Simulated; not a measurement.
Reactions of CH$_{7}$BGeO, SMILES `[BH2][GeH2][O]C`.

Computed with an electronic-structure code on PBE0-D4/def2-TZVP structures; ΔE is electronic, products minus reactants. CBS: MP2 limit from def2 TZ/QZ plus the TZ coupled-cluster correction, frozen cores. This one scheme is used for every species. Double bonds are as drawn, so ΔE can hold a change between cis and trans. Functionals use def2-TZVPP. Triplets are unrestricted, without spin–orbit coupling. Elements past krypton have def2 core potentials. For Br, Ge, I outer-core shells are correlated without core-valence functions, which leaves a few kJ/mol of doubt a bond. Scalar relativity is left out up to krypton. Each species was taken in one conformer, which may not be the lowest.

```csv
reaction,PBE0-D4 (eV),HF/CBS(def2) (eV),B2PLYP (eV)
`[BH2][GeH2][O]C` → `BO[CH2][GeH3]`,-1.19,-1.06,-1.19
`[BH2][GeH2][O]C` + HCl → `[BH2][GeH2][Cl]` + CH₃OH,-0.58,-0.61,-0.52
`[BH2][GeH2][O]C` + `C=CNC` → `BN(C)C=C` + `C[O][GeH3]`,-1.73,-1.68,-1.78
`[BH2][GeH2][O]C` + HBr → `[BH2][GeH2][Br]` + CH₃OH,-0.70,-0.70,-0.61
`[BH2][GeH2][O]C` + `C/C=C\F` → `B/C(C)=C/F` + `C[O][GeH3]`,-0.54,-0.52,-0.56
`[BH2][GeH2][O]C` + H₂S → `BS` + `C[O][GeH3]`,-1.17,-1.11,-1.19
`[BH2][GeH2][O]C` + `C=O` → `[BH2][GeH2][CH]=O` + CH₃OH,0.36,0.65,0.48
`[BH2][GeH2][O]C` + HI → `C[O][GeH2][I]` + BH₃,-0.90,-1.09,-0.94
`[BH2][GeH2][O]C` → `[CH2]` (triplet) + `[BH2][GeH2][OH]`,3.94,2.52,3.89
`[BH2][GeH2][O]C` + `CO[SiH](O)F` → `C[O][GeH3]` + `B[Si](O)(F)OC`,0.17,0.19,0.20
```

(1) Give the CCSD(T)/CBS values in the same order. (Best estimate.)

Largest T1 diagnostic: 0.016, for `[BH2][GeH2][CH]=O`.

Results:

(1) The program gave: -1.17, -0.51, -1.78, -0.62, -0.49, -1.11, 0.46, -0.93, 3.95, 0.22 eV.

Wall-clock times of runs on species here (2 to 13 atoms): PBE0-D4/def2-TZVPP single point (23 runs), 0.2 to 9 s each; PBE0-D4/def2-TZVP relaxation (23 runs), 0.6 to 97 s each; CCSD(T)/def2-TZVPP single point (23 runs), 0.25 s to 11 min each; PBE0-D4/def2-TZVP vibrational analysis (19 runs), 1.5 s to 6.6 min each. They ran on 2 to 4 threads of various AMD EPYC, Arm Neoverse and Intel Xeon processors (where recorded). Some hosts were shared with other jobs. The program was a development build.
